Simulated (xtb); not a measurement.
H₉NSi₃, singlet, at a GFN2-xTB geometry of the parent state.

Input for xtb:
```
$ xtb mol.xyz --gfn 1 --chrg 0 --uhf 0 --json

# file mol.xyz
13

Si     0.29588846     1.70251023     0.48373777
N     -0.00000000     0.00000000     0.00000000
Si    -1.65400544    -0.53010415    -0.45094223
Si     1.35811698    -1.17240608    -0.03279554
H     -1.01382701     2.33135297     0.38956111
H      0.85534829     1.52194590     1.82432035
H      1.30231079     2.10473084    -0.50017945
H     -1.95043645     0.38073295    -1.55785906
H     -1.49893954    -1.94102467    -0.77486335
H     -2.39739895    -0.20205199     0.76664074
H      0.87160691    -2.19407132     0.89578860
H      1.31856941    -1.61128638    -1.42871119
H      2.51276655    -0.39032830     0.38530224
```

Q: What does this run give for the dipole moment, partial charges in atom order?

A: 
```
Item                                                                                                                                                         Result
-----------------------------  ------------------------------------------------------------------------------------------------------------------------------------
dipole moment                                                                                                                                                0.00 D
partial charges in atom order  Si1 0.33, N2 -0.42, Si3 0.33, Si4 0.33, H5 -0.06, H6 -0.07, H7 -0.07, H8 -0.07, H9 -0.06, H10 -0.07, H11 -0.07, H12 -0.07, H13 -0.06
```
